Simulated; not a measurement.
The input:
Input:
```yaml
crystal:
  periodic: [false, false, false]
  atoms:
    - {symbol: O, position_ang: [-0.00000000, -0.00000000, -0.88835384]}
    - {symbol: Si, position_ang: [0.00000000, 0.00000000, 0.64027396]}
    - {symbol: H, position_ang: [-0.00000000, -0.00000000, -1.85700467]}
basis:
  gaussian:
    orbitals: aug-cc-pVDZ
total_charge: 1
magnetization: {spin_polarized: false}
correlation: {method: mp2, electrons: outside_noble_gas}
accuracy: high
```

**Question.** What does this run give for the total energy, number of basis functions, MP2 correlation energy?

**Answer.** 
```yaml
total_energy: -364.393933 Ha
number_of_basis_functions: 59
MP2 correlation energy: -0.2619 Eh
```
